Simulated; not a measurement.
**Loss of CH4: CH8InN → InH2(NH2) + CH4**

Species: CH8InN `C[NH2+][InH3-]`, singlet; InH2(NH2), singlet; CH4 `C`, singlet. This is a balance of energies; it says nothing on the path, which may need atoms to shift.

Shapes, held fixed at every level: PBE0-D4/def2-TZVP. Programs: an electronic-structure code. The zero-point and thermal change to 298 K, harmonic and unscaled (PBE0-D4/def2-TZVP), is -5.4 kJ/mol.

(1) Estimate ΔH(298 K) of this reaction.

Results:

(1) The highest level, CCSD(T)/def2-TZVPP, gives ΔH(298 K) = -23.3 kJ/mol; the levels span -36.4 to +1.6. They disagree on the sign: 1 of 8 are positive. The column of differences is taken from that level and isn't an error. No measured value is set beside it here. For atoms past krypton def2 sets carry core potentials with scalar relativity. Outer-core shells of In are correlated, in sets that cover them unevenly. Core time is wall time times threads, on shared x86 and Arm servers, and rough.

```csv
level,kind,ΔH(298 K) (kJ/mol),less CCSD(T)/def2-TZVPP,core time (sum over the molecules)
HF/def2-SVP,Hartree–Fock,-6.3,+17.0,–
HF/def2-TZVPP,Hartree–Fock,-31.3,-8.0,–
SPW92/def2-TZVPP,LDA,+1.6,+24.9,5.9 s
B3LYP-D4/def2-TZVPP,global hybrid,-27.8,-4.5,18 s
PBE0-D4/def2-TZVPP,global hybrid,-18.1,+5.2,11 s
wB97M-V/def2-TZVPP,range-separated hybrid,-21.1,+2.2,47 s
B2PLYP/def2-TZVPP,double hybrid,-36.4,-13.1,21 s
CCSD(T)/def2-TZVPP,coupled cluster or CI,-23.3,0.0,6.4 min
```

Timing: 24 timed runs behind this (inputs of 5 to 11 atoms) took 0.2 s to 1.7 min of wall time each (median 1.8 s), on 2 to 4 threads of Arm Neoverse V1 (where recorded). For example: CCSD(T)/def2-SVP single point (3 runs), 0.2 to 3.4 s each; PBE0-D4/def2-TZVP vibrational analysis (3 runs), 1.7 s to 1.7 min each. This isn't a like-for-like benchmark. Some hosts were shared, so the times are rough. The program was a development build.
